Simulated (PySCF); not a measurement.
## Si3GeH12N3F

Si3GeH12N3F is a molecule, neutral, singlet. The structure, one conformer, was relaxed in the gas phase by PBE0-D3(BJ)/def2-SVP. No frequency run checks that it is a minimum.

SMILES: [F][Ge]([NH][SiH3])([NH][SiH3])[NH][SiH3]

```csv
atom,x (Å),y (Å),z (Å)
Ge1,0.808,0.720,-0.575
N2,1.514,0.154,0.987
Si3,1.590,-1.521,1.481
N4,0.428,-0.704,-1.618
Si5,-1.187,-1.211,-2.050
N6,-0.695,1.666,-0.256
Si7,-1.453,1.811,1.313
F8,1.965,1.736,-1.392
H9,2.028,0.836,1.536
H10,2.095,-1.534,2.886
H11,0.236,-2.147,1.425
H12,2.512,-2.348,0.640
H13,1.210,-1.146,-2.092
H14,-1.884,-0.257,-2.969
H15,-2.030,-1.369,-0.829
H16,-1.059,-2.525,-2.748
H17,-1.036,2.260,-1.006
H18,-1.738,0.464,1.890
H19,-2.734,2.550,1.105
H20,-0.623,2.568,2.302
```

Shieldings: GIAO PBE0/pcSseg-1. Shifts are against computed references at the same level: H TMS (σ 31.27 ppm), Si TMS (σ 352.0 ppm). Core levels by delta-SCF with SCAN, pcX-2 on the ionised atom and pcseg-1 elsewhere, spin-free X2C (2p3/2 is the spin-free 2p value less a third of a first-order spin-orbit splitting); from the vacuum level, for chosen atoms.

**Question.** Give the shieldings and core levels atom by atom.

**Answer.** 
```tsv
atoms	bonded to	σ (ppm)	δ (ppm)	core level (eV)
Ge1	1 F + 3 N	1300.8	-	-
N2 N4	1 Ge + 1 Si + 1 H	248.5	-	1s 404.32
Si3	1 N + 3 H	404.4	-52.4	2p3/2 107.08
Si5	1 N + 3 H	404.4	-52.4	2p3/2 107.09
N6	1 Ge + 1 Si + 1 H	248.7	-	1s 404.32
Si7	1 N + 3 H	404.3	-52.3	-
F8	1 Ge	327.1	-	1s 690.96
H9 H13	1 N	30.88	0.39	-
H10 H11 H12	1 Si	26.51	4.76	-
H14 H15 H16	1 Si	26.50	4.76	-
H17	1 N	30.87	0.39	-
H18 H19 H20	1 Si	26.51	4.76	-
```

Values are those of this one static structure, with the three H of a rotating XH3 group averaged; atoms that internal rotation interchanges would show their mean in an NMR spectrum.

**Question.** By CAM-B3LYP/def2-SVPD (TDDFT singlets, Tamm-Dancoff triplets), where does absorption start?

**Answer.** The lowest singlet lies at 6.58 eV (f 0.018), the strongest of the first 6 at 7.74 eV (f 0.035), the lowest triplet at 6.18 eV.

Shieldings and excitations lack spin-orbit coupling, which matters at and next to atoms heavier than Zn.

Run times: 3 timed runs behind this (inputs of 20 atoms) took 2.2 to 18 min of wall time each, on one thread of Arm Neoverse N1. Among them: PBE0/pcSseg-1 NMR shielding, 2.2 min; TDDFT CAM-B3LYP/def2-SVPD, 18 min. Each time covers all that its run computed. The hosts were shared, so the times are rough.
